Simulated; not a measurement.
A nudged elastic band was laid between two geometries of Cl2FH2NTi + H2S (10 atoms, charge 0, multiplicity 1).

Method: RKS B3LYP-D4/def2-SVP.

```json
{
  "movable images": "7",
  "climbing image": "yes",
  "spring": "5.0 eV/Å²",
  "optimiser": "quadratic models (default)",
  "start path": "through a guess of the saddle point",
  "force threshold": "0.05 eV/Å",
  "iteration limit": "60",
  "end points": "relaxed"
}
```

Initial state:

```xyz
10
Properties=species:S:1:pos:R:3
Ti -0.299 -0.269 0.129
N 0.074 -0.478 1.904
H -0.301 -1.181 2.540
H 0.748 0.155 2.347
Cl 1.598 -0.326 -0.993
Cl -1.225 1.729 -0.175
F -1.379 -1.551 -0.313
S 2.100 2.369 1.839
H 1.348 3.125 2.674
H 1.246 2.573 0.808
```

Final state:

```xyz
10
Properties=species:S:1:pos:R:3
Ti -0.033 0.731 0.081
N 0.637 -0.089 2.110
H 0.417 -1.088 2.099
H 1.641 -0.004 2.275
Cl 1.423 -0.778 -0.679
Cl -0.631 1.772 -1.768
F -1.562 0.100 0.661
S 0.724 2.767 0.923
H 1.152 2.408 2.157
H 0.141 0.329 2.900
```

(1) What changes between the two ends?

(2) What energy profile does the band end with?

(3) What is the geometry of the highest image?

(4) What are the harmonic wavenumbers there?

## Answers

(1) Bonds broken: S8–H10. Bonds formed: Ti1–S8, N2–H10. Cl2FH2NTi + H2S becomes Cl2FH4NSTi.

(2) It converged. The highest image is number 4 of 0 to 8, 0.73 eV above the first end and 1.37 eV above the last; the last end lies 0.65 eV below the first. A vibrational analysis at the climbing image gives one clearly imaginary mode, 1089i cm⁻¹: a first-order saddle point. The orbitals stay closed-shell, which can raise the energy where a bond breaks towards radicals; this wasn't checked here.

| image | path coordinate (Å) | energy (eV) | S8–H10 (Å) | Ti1–S8 (Å) | N2–H10 (Å) |
| --- | --- | --- | --- | --- | --- |
| 0 | 0.00 | 0.00 | 1.35 | 3.95 | 3.45 |
| 1 | 1.30 | 0.04 | 1.35 | 3.83 | 3.58 |
| 2 | 2.61 | 0.07 | 1.35 | 3.29 | 3.61 |
| 3 | 3.91 | 0.17 | 1.35 | 2.96 | 2.62 |
| 4 | 5.21 | 0.73 | 1.57 | 2.78 | 1.40 |
| 5 | 6.31 | -0.24 | 2.56 | 2.41 | 1.02 |
| 6 | 7.41 | -0.39 | 2.73 | 2.37 | 1.02 |
| 7 | 8.51 | -0.58 | 2.90 | 2.34 | 1.02 |
| 8 | 9.61 | -0.65 | 3.19 | 2.33 | 1.02 |

(3) 
```xyz
10
Properties=species:S:1:pos:R:3:forces:R:3
Ti 0.030 0.325 0.161 0.00 0.00 0.00
N 0.142 0.027 2.147 0.00 -0.02 -0.01
H -0.675 -0.435 2.557 0.00 0.01 0.00
H 0.976 -0.479 2.458 0.00 0.00 0.00
Cl 1.860 0.217 -1.046 0.00 0.00 0.00
Cl -1.638 1.599 -0.460 0.00 0.00 0.00
F -0.645 -1.259 -0.125 0.00 0.00 0.00
S 1.044 2.603 1.394 0.00 0.00 0.00
H 2.323 2.163 1.461 0.00 0.00 0.00
H 0.491 1.385 2.215 0.00 0.00 0.00
```

(4) 1089i, 70, 82, 117, 148, 166, 193, 204, 244, 391, 428, 486, 494, 520, 597, 634, 698, 779, 1281, 1378, 1509, 2669, 3457, 3553 cm⁻¹.

Time of the run: 6.6 min on 4 threads of Arm Neoverse V2, with other jobs on the host, peak memory 0.41 GiB.
